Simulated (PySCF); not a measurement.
Identify the unknown among the candidates.

All candidates are C4H7NS2Si.

| technique | computed result |
| --- | --- |
| NMR, other nuclei | isotropic shieldings of nuclei other than C and H, by class: -95 (1 N), 429 (1 Si), 351 (1 S), 444 (1 S) ppm [GIAO PBE0/pcSseg-1] |
| 13C NMR | chemical shifts (computed TMS as zero) by class: 175.6 (1 C), 123.6 (1 C), 114.8 (1 C), 29.7 (1 C) ppm [GIAO PBE0/pcSseg-1] |
| UV, strongest line | among the 8 lowest singlet transitions: S3 at 5.37 eV (231 nm, f = 0.390) [TDDFT wB97X-D/def2-SVPD] |
| 1H NMR | chemical shifts (computed TMS as zero) by class: 6.88 (1 H), 5.80 (1 H), 4.60 (2 H), 2.37 (3 H) ppm [GIAO PBE0/pcSseg-1] |
| Dipole | 2.31 D [wB97X-D/def2-SVPD] |
| UV, first state | lowest singlet excitation: 4.82 eV (257 nm, f = 0.002) [TDDFT wB97X-D/def2-SVPD] |
| Rotational structure | rotational constants A, B, C: 2.185, 0.475, 0.417 GHz [GFN2-xTB] |
| Polarisability | 123.2 au [wB97X-D/def2-SVPD] |
| Triplet | lowest triplet excitation (Tamm–Dancoff): 3.77 eV [TDA wB97X-D/def2-SVPD] |

The electronic properties come from PySCF, for the isolated species, density fitting. Levels stand in brackets. One conformer (not necessarily the lowest) at the GFN2-xTB geometry, without solvent, vibrations or thermal averaging. NMR classes are plain means over equivalent atoms (diastereotopic ones count apart unless rotation or inversion swaps them), as if these changed places fast.

Question: Which candidate is it?
A. `C=CS[SiH2]SCC#N`
B. `N#C[C@@H]1S[C@H]1CS[SiH3]`
C. `CSS/C=C/[SiH2]C#N`

Answer: C. It is `CSS/C=C/[SiH2]C#N`. Numbering: `[CH3:1][S:2][S:3]/[CH:4]=[CH:5]/[SiH2:6][C:7]#[N:8]`. Its formula, C4H7NS2Si, gives 3 degrees of unsaturation: 0 rings and 3 π bonds in the structure found. 4 carbons fall into 4 classes; from least to most shielded: alkene CH carbon [C4] (175.6 ppm), cyano carbon [C7] (123.6 ppm), alkene CH carbon [C5] (114.8 ppm), S-methyl carbon [C1] (29.7 ppm). Hydrogen classes from least to most shielded: 1 H on an alkene CH carbon, C4 (6.88 ppm), 1 H on an alkene CH carbon, C5 (5.80 ppm), 2 H on an SiH2 silicon, Si6 (4.60 ppm), 3 H on an S-methyl carbon, C1 (2.37 ppm, a mean of values up to 0.6 ppm apart in this geometry). The other shieldings belong to: -95 ppm, cyano nitrogen [N8]; 429 ppm, SiH2 silicon [Si6]; 351 ppm, disulfide sulfur [S3]; 444 ppm, disulfide sulfur [S2]. The optimised geometry has point group C1 and is an asymmetric top.

The others, at the same levels:
- `C=CS[SiH2]SCC#N` fails: its computed 13C shifts are 137.4 (1 C), 119.9 (1 C), 118.4 (1 C), 15.2 (1 C) ppm, 1H shifts are 6.34 (1 H), 5.67 (2 H), 5.54 (1 H), 5.16 (1 H), 3.27 (2 H) ppm and rotational constant A is 2.453 GHz (against 2.185 GHz).
- `N#C[C@@H]1S[C@H]1CS[SiH3]` fails: its computed 13C shifts are 122.8 (1 C), 44.9 (1 C), 41.7 (1 C), 23.2 (1 C) ppm, 1H shifts are 4.59 (3 H), 3.33 (1 H), 3.24 (1 H), 2.73 (1 H), 1.93 (1 H) ppm and rotational constant A is 2.511 GHz (against 2.185 GHz).

Each candidate is one conformer, not necessarily the lowest. Dipoles, sizes and rotational constants follow the conformer. The torsions of the flexible species, by atom-mapped SMILES:
- `[CH3:1][S:2][S:3]/[CH:4]=[CH:5]/[SiH2:6][C:7]#[N:8]`: C1–S2–S3–C4 -89°, S2–S3–C4–C5 173°, C4–C5–Si6–C7 83°
- `[CH2:1]=[CH:2][S:3][SiH2:4][S:5][CH2:6][C:7]#[N:8]`: C1–C2–S3–Si4 1°, C2–S3–Si4–S5 179°, S3–Si4–S5–C6 163°, Si4–S5–C6–C7 50°
- `[N:1]#[C:2][C@@H:3]1[S:4][C@H:5]1[CH2:6][S:7][SiH3:8]`: S4–C5–C6–S7 155°, C5–C6–S7–Si8 176°

Run times: 5 timed runs behind this (inputs of 15 atoms) needed 23 s to 2.9 min of wall time each (median 2.2 min), on one thread of Intel Xeon 6975P-C or Intel Xeon at 2.5 GHz. Of these: PBE0/pcSseg-1 NMR shielding (3 runs), 23 s to 2.2 min each; TDDFT wB97X-D/def2-SVPD, 2.9 min. The times give a sense of scale, and aren't a controlled comparison. The hosts were shared with other jobs, which can slow a run.
